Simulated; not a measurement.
Species: the bohrium ion Bh2+. Configuration: [Rn] 5f14 6d3.75 7s1 7p0.25 (fractional occupations, a model configuration).

Calculated with a radial shooting solver on a logarithmic mesh with Libxc functionals: Dirac Kohn-Sham, PW91, spin-unpolarised, spherical densities, point nucleus; open shells fill j = l - 1/2 first.

Energy parts (eV):
part                       energy
total                 -1139812.05
kinetic                1575255.08
electron-nucleus      -3107876.64
Hartree                 410355.30
exchange-correlation    -17545.80

Orbitals (lengths in bohr, moments of r in powers of bohr; <r^-3> diverges for s and p1/2):
orbital,occ.,eigenvalue (eV),<r^-3>
1s1/2,2,-170195.6,-
2s1/2,2,-33839.58,-
2p1/2,2,-32739.82,-
2p3/2,4,-24317.56,62080
3s1/2,2,-8950.936,-
3p1/2,2,-8460.726,-
3p3/2,4,-6444.716,16500
3d3/2,4,-5735.793,2979
3d5/2,6,-5373.587,2063
4s1/2,2,-2496.195,-
4p1/2,2,-2267.988,-
4p3/2,4,-1704.369,4725
4d3/2,4,-1364.577,827.0
4d5/2,6,-1269.742,553.3
4f5/2,6,-822.5520,148.0
4f7/2,8,-795.2169,135.2
5s1/2,2,-625.9117,-
5p1/2,2,-528.5060,-
5p3/2,4,-373.5289,1290
5d3/2,4,-236.0996,199.6
5d5/2,6,-213.7650,130.5
6s1/2,2,-116.0905,-
6p1/2,2,-84.2503,-
5f5/2,6,-56.3994,23.06
6p3/2,4,-56.3291,215.1
5f7/2,8,-52.3150,20.55
7s1/2,1,-23.0066,-
6d3/2,3.75,-22.8470,18.43
6d5/2,0,-20.8662,11.30
7p1/2,0.25,-16.3787,-
7p3/2,0,-13.0604,26.72

The highest occupied level is 7p1/2 at -16.379 eV. The configuration is held as typed, so some empty levels lie below it. Summed over all electrons, <r^2> = 61.95 bohr^2, which gives a Langevin (diamagnetic) susceptibility term of -49.1 x 10^-6 cm^3/mol. The density falls to 0.001 e/bohr^3 at r = 4.09 bohr.

Cost: the calculation behind this took 0.33 s of wall time on one thread (processor not recorded).
